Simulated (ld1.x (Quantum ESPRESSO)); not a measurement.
# Pseudopotential generation for H (Z = 1): PAW, revPBE, non-relativistic.

ld1.x (Quantum ESPRESSO) 7.5 was run on this input:

```
&input
   title='H', zed=1., rel=0, dft='REVPBE', iswitch=3,
   config='1s1 2p-2',
   nld=2, rlderiv=1.95, eminld=-2.0, emaxld=5.0, deld=0.02
 /
 &inputp
   pseudotype=3, lpaw=.true., tm=.true., lloc=1,
   nlcc=.false.,
   which_augfun='PSQ', rmatch_augfun=1.00,
   file_pseudopw='H.UPF', file_wfcaegen='ae.wfc', file_wfcncgen='nc.wfc', file_beta='beta', file_chi='chi', file_wfcusgen='us.wfc'
 /
3
1S  1  0   1.00   0.00  1.25  1.65  0.0
1S  1  0   0.00   2.60  1.25  1.65  0.0
2P  2  1  -2.00  -0.05  1.80  1.80  0.0
 &test
   configts(1)='1s1'
 /
```

Command:

```bash
ld1.x < H.in > H.out
```

The program printed (shortened: banner, matrices, multipoles, cross overlaps and the repeated all-electron block are left out):

```
Program LD1 v.7.5
     --------------------------- All-electron run ----------------------------

     H

     atomic number is  1.00
     dft =REVPBE   lsd =0 sic =0 latt =0  beta=0.20 tr2=1.0E-14
     Exchange-correlation= REVPBE
                           (   1   4   4   4   0   0   0)
     mesh = 929 r(mesh) =  99.48432 a.u. xmin = -7.00 dx = 0.01250
     1 Ry =  13.60569312 eV

     n l     nl                  e(Ry)          e(Ha)          e(eV)
     1 0     1S 1( 1.00)        -0.4810        -0.2405        -6.5437

     final scf error:  5.1E-15 reached in  37 iterations

     Etot =      -0.929564 Ry,      -0.464782 Ha,     -12.647356 eV

     Ekin =       0.906105 Ry,       0.453052 Ha,      12.328183 eV
     Encl =      -1.901468 Ry,      -0.950734 Ha,     -25.870790 eV
     Eh   =       0.583535 Ry,       0.291767 Ha,       7.939398 eV
     Exc  =      -0.517735 Ry,      -0.258868 Ha,      -7.044147 eV

     normalization and overlap integrals

     s(1S/1S) =  1.000000  <r> =   1.6261  <r2> =    3.6276  r(max) =   1.0253

     ------------------------ End of All-electron run ------------------------

     --------------------- Generating PAW atomic setup --------------------

      Generating local pot.: lloc=1, matching radius rcloc =   1.8000

      Computing core charge for PAW:
      Integrated core pseudo-charge :   0.00
      Wfc-us  1S rcutus= 1.649  Estimated cut-off energy=    17.15 Ry
      Wfc-us  1S rcutus= 1.649  Estimated cut-off energy=    40.37 Ry

     Required augmentation: PSQ   radius:    1.000000

     Q pseudized with Bessel functions
     Expected ecutrho=     149.5459 due to l1=  0   l2=  0

     Estimated PAW energy =   -0.929563 Ryd

     ------------------- End of pseudopotential generation -------------------

     Computing logarithmic derivative in   1.95183
     Computing logarithmic derivative in   1.95183
     Computing the partial wave expansion
     R is outside the sphere for l=    0 j= 0.00
     R is outside the sphere for l=    0 j= 0.00
       no projector for channel:   1

     ---------------------- Testing the pseudopotential ----------------------

     H

     atomic number is  1.00   valence charge is  1.00
     dft = SLA  PW   REVX PBC   lsd =0 sic =0 latt =0  beta=0.20 tr2=1.0E-14
     mesh = 929 r(mesh) =  99.48432 xmin = -7.00 dx = 0.01250

     n l     nl             e AE (Ry)        e PS (Ry)    De AE-PS (Ry)
     1 0     1S   1( 1.00)       -0.48095       -0.48095        0.00000

     eps = 1.8E-19  iter =  1

     Etot =      -0.929564 Ry,      -0.464782 Ha,     -12.647356 eV
     Etotps =    -0.929563 Ry,      -0.464782 Ha,     -12.647356 eV

     Ekin =       0.906106 Ry,       0.453053 Ha,      12.328194 eV
     Encl =      -1.901469 Ry,      -0.950734 Ha,     -25.870800 eV
     Ehrt =       0.583535 Ry,       0.291767 Ha,       7.939398 eV
     Ecxc =      -0.517735 Ry,      -0.258868 Ha,      -7.044147 eV

     ---------------------- End of pseudopotential test ----------------------
```

Generation and configuration tests took about 0.46 s on one core of a shared server CPU.
